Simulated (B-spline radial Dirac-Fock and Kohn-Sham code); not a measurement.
## 2s emission of At⁶⁺

System: At⁶⁺, [Xe] 4f14 5d10 6s1.

Input file task.json (cfg lists n, l and occupation; rrms is the nuclear radius in fm):

```json
{"items": [{
  "Z": 85,
  "q": 6,
  "cfg": [[1, 0, 2], [2, 0, 2], [2, 1, 6], [3, 0, 2], [3, 1, 6], [3, 2, 10], [4, 0, 2], [4, 1, 6], [4, 2, 10], [4, 3, 14], [5, 0, 2], [5, 1, 6], [5, 2, 10], [6, 0, 1]],
  "A": 210,
  "rrms": 5.5391,
  "do": ["binding", "quiet", "decay"],
  "holes": ["K", "L1", "L2", "L3", "M1", "M2", "M3", "M4", "M5", "N1", "N2", "N3", "N4", "N5", "N6", "N7"]
}]}
```

Command: `python xray_run.py task.json out`

Model: one-electron (LDA, Dirac) transition rates at Dirac-Fock energies. Program: a radial B-spline solver.

```
 line  multipole  energy (eV)  width (meV)  share (%)
L1-L2         E1        710.7        0.248     0.0152
L1-L3         E1       3280.7         60.2       3.69
  Lβ4         E1      13487.1          556       34.0
  Lβ3         E1      14072.1          574       35.2
L1-M4         E2      14584.7         21.8       1.34
L1-M5         E2      14705.8         32.6       1.99
  Lγ2         E1      16583.0          145       8.88
  Lγ3         E1      16730.3          165       10.1
L1-N4         E2      16957.2         3.37      0.206
L1-N5         E2      16984.7         5.36      0.329
L1-O2         E1      17343.0         31.4       1.92
  Lγ4         E1      17372.9         35.9       2.20
L1-O4         E2      17450.5        0.506     0.0310
L1-O5         E2      17454.5        0.811     0.0497
```

The listed lines hold 100.0 % of the radiative rate. The radiative width is 1.63 eV in the length form and 1.64 eV in the velocity form; the two differ because the transition energies are not eigenvalue differences of the potential that gave the orbitals.

Values without a named source are computed, but for edge energies of neutral atoms, which are taken from tables.
